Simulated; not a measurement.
**One elementary step**

Start structure (CH₆AlClN₂, singlet), relaxed at PBE0-D4/def2-TZVP:

| atom | x (Å) | y (Å) | z (Å) |
| --- | --- | --- | --- |
| Al1 | 0.4238 | -0.2666 | 0.8525 |
| N2 | 1.9567 | -1.0850 | 1.1252 |
| N3 | -0.1849 | 0.1348 | -0.7492 |
| C4 | -1.4219 | 0.8031 | -1.0967 |
| H5 | 0.3564 | -0.1075 | -1.5650 |
| Cl6 | -0.7367 | 0.2571 | 2.5223 |
| H7 | 2.6002 | -1.3863 | 0.4133 |
| H8 | 2.3075 | -1.3164 | 2.0394 |
| H9 | -1.9792 | 1.0465 | -0.1898 |
| H10 | -1.2497 | 1.7436 | -1.6334 |
| H11 | -2.0724 | 0.1766 | -1.7184 |

The step: CH₆AlClN₂ ([CH3][NH][Al]([NH2])[Cl]) → CH₃AlClN ([CH3][N][Al][Cl]) + NH₃ (still joined by a long Al–N bond); bonds formed: N2–H5; bonds broken: N3–H5; bonds weakened to dative contacts: Al1–N2. Basis: def2-TZVPP and def2-QZVPP; cores frozen in the correlated methods. Extrapolation: Hartree–Fock as exp(−7.88 √X), correlation as X^−2.97. Energies below are by CCSD(T) at an estimated basis limit (MP2 extrapolated from triple and quadruple zeta, plus CCSD(T) − MP2 in triple zeta).

Q: What are the electronic barrier and the energy of the step, from the start structure to the end structure? (An estimate is asked for; the value comes from the calculation.)

A: The calculation gives: Barrier 59.62 kcal/mol; step energy 54.19 kcal/mol (uphill); reverse barrier, their difference, 5.44 kcal/mol. Barrier and step energy count from the start structure, the reverse barrier from the end structure.

The saddle point: One imaginary mode of 965i cm⁻¹.
| pair | start (Å) | saddle (Å) | end (Å) |
| --- | --- | --- | --- |
| N2–H5 | 3.28 | 1.18 | 1.03 |
| Al1–N2 | 1.76 | 1.93 | 1.98 |
| N3–H5 | 1.01 | 1.53 | 2.34 |

Zero-point energy (harmonic, PBE0-D4): ZPE is 51.30 kcal/mol at the start and 49.18 kcal/mol at the saddle, so the barrier goes from 59.62 to 57.51 kcal/mol.

First-order rate constant out of the start structure at 698 K by transition-state theory, with harmonic vibrational free energies alone and no tunnelling: ΔA‡ = 59.64 kcal/mol, so k = (kB T/h) exp(−ΔA‡/kB T) ≈ 10^-6 s⁻¹ (an order of magnitude at best: rotation, the number of equivalent paths and anharmonicity are left out).

The T1 diagnostic stays at or below 0.017.

Labels in which every atom is bracketed show which atoms are joined, not bond orders.

For scale, one of the runs: CCSD(T)/def2-TZVPP, 261 basis functions, launched by `dft run in.yaml --threads 8 --pin off --events-out ev --progress --plain --max-ram 19148MiB`. Time: 30 s of wall clock on 8 CPU threads of an Intel Xeon 6975P-C; the host was shared. Peak host memory: 6.7 GiB.
